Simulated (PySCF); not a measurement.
Caution: the restricted solution is unstable towards spin-unrestricted or complex orbitals, so a lower solution exists.

All values below come from PySCF with B3LYP-D3(BJ)/def2-TZVP.

```python
import json, numpy as np
from pyscf import gto, dft
from fastk import lowrank_exchange
atoms = """
Si     2.062207     0.022140     0.009512
Si    -0.136248    -0.046772    -0.000664
H     -0.924900    -1.303280    -0.005191
H     -1.002388     1.157633    -0.003729
"""
def scf(charge, spin, dm0=None):
    mol = gto.M(atom=atoms, basis='def2-tzvp', ecp={}, charge=charge, spin=spin, verbose=4, max_memory=1680)
    mf = dft.KS(mol, xc='b3lyp').density_fit(auxbasis="def2-universal-jkfit")
    mf.disp = 'd3bj'
    mf.grids.level = 3
    mf.conv_tol = 1e-8
    mf.max_cycle = 60
    mf.kernel(dm0)
    if not mf.converged:
        mf = mf.newton().run(mf.mo_coeff, mf.mo_occ).undo_soscf()
    return mf
mf = scf(0, 0)
lowrank_exchange(mf)  # same exchange matrices as the stock routine, built faster for response steps
e, occ = np.ravel(mf.mo_energy), np.ravel(mf.mo_occ)
ev = 27.211386245988
occupied, empty = np.sort(e[occ > 0]) * ev, np.sort(e[occ == 0]) * ev
print("highest occupied levels (eV):", np.round(occupied[-6:], 3))
print("lowest empty levels (eV):", np.round(empty[:6], 3))
res = dict(converged=bool(mf.converged), energy=mf.e_tot, dispersion=float(mf.get_dispersion()) if mf.do_disp() else 0.0, nlc=bool(mf.do_nlc()), nao=mf.mol.nao, cycles=mf.cycles,
           occupied=occupied[-8:].tolist(), empty=empty[:8].tolist(), dipole=mf.dip_moment().tolist(), s2=float(mf.spin_square()[0]),
           mulliken=mf.mulliken_pop(verbose=3)[1].tolist(), meta_lowdin=mf.mulliken_meta(verbose=3)[1].tolist())
mf.grids = dft.gen_grid.Grids(mf.mol).set(level=1).build()  # coarser grid for the response steps
res["stable_to_uks"] = bool(mf.stability(internal=False, external=True, return_status=True)[3])
json.dump(res, open("result.json", "w"))
```

Output (fastk is a local helper that only speeds up exchange builds; the second block of atomic charges is the meta-Löwdin one):

```
nuclear repulsion = 61.8908531704327
number of shells = 34
number of NR pGTOs = 142
number of NR cGTOs = 86
basis = def2-tzvp
ecp = {}

******** <class 'pyscf.df.df_jk.DFRKS'> ********
method = DFRKS
initial guess = minao
damping factor = 0
level_shift factor = 0
DIIS = <class 'pyscf.scf.diis.CDIIS'>
diis_start_cycle = 1
diis_space = 8
diis_damp = 0
SCF conv_tol = 1e-08
SCF conv_tol_grad = None
SCF max_cycles = 60
direct_scf = False
XC library pyscf.dft.libxc version 7.1.2
    S. Lehtola, C. Steigemann, M. J. T. Oliveira, and M. A. L. Marques,  SoftwareX 7, 1–5 (2018)
XC functionals = b3lyp
    P. J. Stephens, F. J. Devlin, C. F. Chabalowski, and M. J. Frisch,  J. Phys. Chem. 98, 11623 (1994)
radial grids:
    Treutler-Ahlrichs [JCP 102, 346 (1995); DOI:10.1063/1.469408] (M4) radial grids

becke partition: Becke, JCP 88, 2547 (1988); DOI:10.1063/1.454033
grids dens level: 3
symmetrized grids: False
small_rho_cutoff = 0
Initial guess from minao.
tot grids = 57976
******** <class 'pyscf.df.df.DF'> ********
auxbasis = def2-universal-jkfit
Calc dispersion correction with DFTD3.
Parameters: xc=b3lyp, version=d3bj, atm=False
init E= -580.069721319601
  HOMO = -0.196434142435821  LUMO = -0.149710827571644  gap/eV = 1.27141
cycle= 1 E= -580.128447959262  delta_E= -0.0587  |g|= 0.179  |ddm|= 1.56
  HOMO = -0.210191554105329  LUMO = -0.154919477306494  gap/eV = 1.50403
cycle= 2 E= -580.101416522115  delta_E= 0.027  |g|= 0.279  |ddm|= 0.562
  HOMO = -0.206592678576488  LUMO = -0.131196914024894  gap/eV = 2.05162
cycle= 3 E= -580.138612915619  delta_E= -0.0372  |g|= 0.0513  |ddm|= 0.409
  HOMO = -0.207977437286626  LUMO = -0.135116887739752  gap/eV = 1.98264
cycle= 4 E= -580.139645771095  delta_E= -0.00103  |g|= 0.00517  |ddm|= 0.063
  HOMO = -0.208130289907837  LUMO = -0.134694809367089  gap/eV = 1.99828
cycle= 5 E= -580.139653584305  delta_E= -7.81e-06  |g|= 0.00119  |ddm|= 0.00559
  HOMO = -0.208280187742041  LUMO = -0.134798837916913  gap/eV = 1.99953
cycle= 6 E= -580.139654089719  delta_E= -5.05e-07  |g|= 0.000289  |ddm|= 0.00134
  HOMO = -0.208204181521658  LUMO = -0.134723475540373  gap/eV = 1.99951
cycle= 7 E= -580.139654125345  delta_E= -3.56e-08  |g|= 5.99e-05  |ddm|= 0.000496
  HOMO = -0.20821369043486  LUMO = -0.134735224018266  gap/eV = 1.99945
cycle= 8 E= -580.139654126682  delta_E= -1.34e-09  |g|= 4.85e-06  |ddm|= 8.52e-05
  HOMO = -0.208212828643253  LUMO = -0.134733535978423  gap/eV = 1.99947
Extra cycle  E= -580.139654126666  delta_E= 1.52e-11  |g|= 7.86e-06  |ddm|= 1.81e-05
converged SCF energy = -580.139654126666
highest occupied levels (eV): [-98.675 -14.898 -11.902  -9.987  -7.087  -5.666]
lowest empty levels (eV): [-3.666 -1.84   0.302  1.287  1.648  3.172]
Calc dispersion correction with DFTD3.
Parameters: xc=b3lyp, version=d3bj, atm=False
Dipole moment(X, Y, Z, Debye): -0.11039, -0.00324, -0.00050
 ** Mulliken atomic charges  **
charge of    0Si =      0.04366
charge of    1Si =     -0.00970
charge of    2H =     -0.01698
charge of    3H =     -0.01698
 ** Mulliken atomic charges  **
charge of    0Si =      0.05522
charge of    1Si =      0.04826
charge of    2H =     -0.05174
charge of    3H =     -0.05174
tot grids = 17768
rhf_real2complex: lowest eigs of H = [0.02229661 0.07149881 0.10156204]
<class 'pyscf.df.df_jk.DFRKS'> wavefunction is stable in the real -> complex stability analysis
rhf_external: lowest eigs of H = [-0.0036432   0.02504679  0.03409109]
<class 'pyscf.df.df_jk.DFRKS'> wavefunction has an RHF/RKS -> UHF/UKS instability
```

Cost: around 7 core-seconds (rough).
